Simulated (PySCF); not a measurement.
**Relaxation of singlet IThN**

Level of theory: PySCF, PBE0, basis Th Stuttgart RSC 1997 with ECP60, N def2-TZVP, I def2-TZVP with ECP28 (scalar-relativistic core potentials, no spin–orbit coupling, density fitting). A (50,194) grid was used.

A hand-made bent start, of Cs symmetry, held to at least that symmetry:

```xyz
3
charge 0 multiplicity 1, angstrom
Th   -0.7961    0.0000   -0.6449
N    -2.4590    0.0000    0.5195
I     1.7269    0.0000    1.1217
```

**Question.** What does it relax to?

**Answer.** It ends at Cs with Th–I 3.042 Å, Th–N 1.795 Å; I–Th–N 120.7° (after a last refinement on a finer grid). A frequency run shows a minimum. Other isomers or separated fragments may lie lower.

**Question.** How much energy is released, and in how many steps?

**Answer.** 96.3 kJ/mol in 7 steps.

Stability towards spin polarisation was not tested. Spin–orbit coupling, left out here, can matter for elements this heavy.

Of two timed runs behind this (inputs of 3 atoms), the shorter took 84 s of wall time and the longer 3 min, on 8 threads (processor not recorded).
